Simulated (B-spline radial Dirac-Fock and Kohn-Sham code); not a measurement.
**Compton profile of Bk³⁰⁺**

System: berkelium as Bk³⁰⁺, configuration 1s2 2s2 2p6 3s2 3p6 3d10 4s2 4p6 4d10 4f14 5s2 5p5.

The computed values come from a radial B-spline solver: the impulse approximation on Dirac-Fock densities. pz is in atomic units of momentum; subshell profiles are per electron, for a selection of subshells; open shells are spread over both j values by their weights.

```csv
pz,J total,J 2s1/2,J 3s1/2,J 4f7/2,J 5p3/2
0,3.459,0.0246,0.0538,0.0421,0.132
0.3,3.451,0.0246,0.0538,0.0421,0.132
0.4,3.444,0.0246,0.0537,0.0421,0.132
0.5,3.436,0.0246,0.0536,0.0421,0.132
0.6,3.426,0.0246,0.0536,0.0421,0.131
0.8,3.400,0.0245,0.0533,0.0421,0.131
1,3.367,0.0245,0.0531,0.0421,0.130
1.2,3.326,0.0245,0.0527,0.0421,0.128
1.4,3.278,0.0245,0.0523,0.0421,0.125
1.6,3.223,0.0244,0.0519,0.0421,0.121
1.8,3.163,0.0244,0.0514,0.0421,0.116
2,3.097,0.0243,0.0509,0.0421,0.110
2.5,2.918,0.0242,0.0493,0.0420,0.0908
3,2.734,0.0240,0.0474,0.0420,0.0689
4,2.413,0.0236,0.0429,0.0418,0.0325
5,2.171,0.0231,0.0378,0.0411,0.0169
7,1.744,0.0217,0.0272,0.0370,0.0141
10,1.127,0.0191,0.0142,0.0252,0.00483
15,0.5780,0.0141,0.00502,0.00892,0.00166
20,0.3337,0.00935,0.00413,0.00264,0.000944
30,0.1358,0.00325,0.00273,0.000238,0.000128
40,0.06646,0.00108,0.000867,2.73e-05,0.000111
60,0.02223,0.000577,0.000133,< 1e-6,4.13e-05
100,0.005451,0.000371,9.38e-05,< 1e-6,3.40e-06
```

J(0) = 3.459. The 5p3/2 subshell gives the largest part, 13 %.

Mean momentum ⟨p⟩ by subshell (a.u.): 1s1/2 124, 2s1/2 43.9, 2p1/2 56.7, 2p3/2 44.0, 3s1/2 21.6, 3p1/2 25.6, 3p3/2 21.8, 3d3/2 26.2, 3d5/2 25.1, 4s1/2 11.7, 4p1/2 13.1, 4p3/2 11.6, 4d3/2 13.1, 4d5/2 12.7, 4f5/2 14.1, 4f7/2 13.9, 5s1/2 6.65, 5p1/2 7.25, 5p3/2 6.66.
